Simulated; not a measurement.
C₃H₇BTe, SMILES `CCB1C[Te]1`, 12 atoms. The species carries charge 0 and has multiplicity 1. Correlated methods include outer-core shells of Te, which these sets cover unevenly. Te: def2 effective core potential. All runs use 4 threads of an Arm Neoverse V2 on a shared host. Correlated methods freeze the cores.

(1) How many basis functions does each run have, and how long does it take? RKS BHLYP-D4/def2-TZVPP energy; RKS revPBE-D4/def2-TZVPP energy; RHF-CCSD(T)/def2-SVP energy; RKS PBE0-D4/def2-TZVP relaxation (37 steps); RKS LC-ωPBE/def2-TZVPP energy; direct RPA on PBE orbitals/def2-TZVPP energy; RHF-MP2/def2-QZVPP energy; RKS PBE0-D4/def2-TZVP frequencies; RKS CAM-B3LYP-D4/def2-TZVPP energy; RKS PBE0-D4/def2-SVP energy; RKS ωB97M-V/def2-QZVPP energy; RHF-CCSD(T)/def2-TZVPP energy. (An estimate is asked.)

## Answers

(1) Computed: Other jobs shared the machine, so times are rough.

```json
{"level": "RKS PBE0-D4/def2-SVP", "job": "energy", "functions": "117", "wall time": "1.2 s", "peak host memory (GiB)": "0.45"}
{"level": "RKS revPBE-D4/def2-TZVPP", "job": "energy", "functions": "272", "wall time": "2.4 s", "peak host memory (GiB)": "0.28"}
{"level": "RKS LC-ωPBE/def2-TZVPP", "job": "energy", "functions": "272", "wall time": "3.3 s", "peak host memory (GiB)": "0.45"}
{"level": "RKS CAM-B3LYP-D4/def2-TZVPP", "job": "energy", "functions": "272", "wall time": "4.1 s", "peak host memory (GiB)": "0.76"}
{"level": "RKS BHLYP-D4/def2-TZVPP", "job": "energy", "functions": "272", "wall time": "4.9 s", "peak host memory (GiB)": "0.78"}
{"level": "RHF-CCSD(T)/def2-SVP", "job": "energy", "functions": "117", "wall time": "12 s", "peak host memory (GiB)": "0.62"}
{"level": "direct RPA on PBE orbitals/def2-TZVPP", "job": "energy", "functions": "272", "wall time": "13 s", "peak host memory (GiB)": "0.75"}
{"level": "RKS ωB97M-V/def2-QZVPP", "job": "energy", "functions": "520", "wall time": "24 s", "peak host memory (GiB)": "2.3"}
{"level": "RHF-MP2/def2-QZVPP", "job": "energy", "functions": "520", "wall time": "37 s", "peak host memory (GiB)": "3.5"}
{"level": "RKS PBE0-D4/def2-TZVP", "job": "relaxation (37 steps)", "functions": "216", "wall time": "2.4 min", "peak host memory (GiB)": "0.45"}
{"level": "RKS PBE0-D4/def2-TZVP", "job": "frequencies", "functions": "216", "wall time": "3.6 min", "peak host memory (GiB)": "0.45"}
{"level": "RHF-CCSD(T)/def2-TZVPP", "job": "energy", "functions": "272", "wall time": "6.4 min", "peak host memory (GiB)": "7.9"}
```

LC-ωPBE has ω = 0.4 bohr⁻¹.
